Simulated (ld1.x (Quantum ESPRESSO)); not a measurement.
## PBE RRKJ dataset for antimony, scalar-relativistic all-electron reference.

The input file (ld1.x (Quantum ESPRESSO) 7.5):

```
&input
   title='Sb', zed=51., rel=1, dft='PBE', iswitch=3,
   config='[Kr] 4d10 4f-2 5s2 5p2.5',
   nld=4, rlderiv=2.95, eminld=-5.0, emaxld=5.0, deld=0.02
 /
 &inputp
   pseudotype=2, tm=.false., rho0=0.001, lloc=1,
   nlcc=.true., new_core_ps=.true.,
   file_pseudopw='Sb.UPF', file_wfcaegen='ae.wfc', file_wfcncgen='nc.wfc', file_beta='beta', file_chi='chi'
 /
4
5S  1  0   2.00   0.00  1.50  1.50  0.0
4D  3  2  10.00   0.00  1.40  1.40  0.0
4F  4  3  -2.00   0.40  2.70  2.70  0.0
5P  2  1   2.50   0.00  2.55  2.55  0.0
 &test
   configts(1)='4d10 5s2 5p2.5'
 /
```

Command:

```bash
ld1.x < Sb.in > Sb.out
```

Resulting log (shortened: banner, matrices, multipoles, cross overlaps and the repeated all-electron block are left out):

```
[... start of the log left out ...]

     s(1S/1S) =  1.000000  <r> =   0.0284  <r2> =    0.0011  r(max) =   0.0184
     s(2S/2S) =  1.000000  <r> =   0.1226  <r2> =    0.0177  r(max) =   0.1034
     s(2P/2P) =  1.000000  <r> =   0.1071  <r2> =    0.0140  r(max) =   0.0826
     s(3S/3S) =  1.000000  <r> =   0.3305  <r2> =    0.1249  r(max) =   0.2991
     s(3P/3P) =  1.000000  <r> =   0.3288  <r2> =    0.1254  r(max) =   0.2918
     s(4S/4S) =  1.000000  <r> =   0.7908  <r2> =    0.7072  r(max) =   0.7266
     s(4P/4P) =  1.000000  <r> =   0.8523  <r2> =    0.8292  r(max) =   0.7639
     s(3D/3D) =  1.000000  <r> =   0.3054  <r2> =    0.1106  r(max) =   0.2449
     s(4D/4D) =  1.000000  <r> =   1.0295  <r2> =    1.2523  r(max) =   0.8442
     s(5S/5S) =  1.000000  <r> =   2.1934  <r2> =    5.4609  r(max) =   1.8789
     s(5P/5P) =  1.000000  <r> =   2.7825  <r2> =    8.9178  r(max) =   2.2949

     ------------------------ End of All-electron run ------------------------

     --------------------- Generating NC pseudopotential ---------------------

      Generating local pot.: lloc=1, matching radius rcloc =   2.5500

      Computing core charge for nlcc:

       r > 0.61 : true rho core
      Core charge pseudized with two Bessel functions
      Integrated core pseudo-charge :  15.08
     Message from routine compute phi:
     negative determinant

      ld=   0.961907 f2ae -2.126927 faenor  0.149011
           0        1244        1243   98.807584428255225

 %%%%%%%%%%%%%%%%%%%%%%%%%%%%%%%%%%%%%%%%%%%%%%%%%%%%%%%%%%%%%%%%%%%%%%%%%%%%%%
     Error in routine compute_chi (1):
     n is too large
 %%%%%%%%%%%%%%%%%%%%%%%%%%%%%%%%%%%%%%%%%%%%%%%%%%%%%%%%%%%%%%%%%%%%%%%%%%%%%%

     stopping ...
```

The run stopped because the Bessel-function wave could not be built (negative determinant in compute_phi), and the routine for χ then failed on it.

The run took about 0.61 s on one core of a shared server CPU.
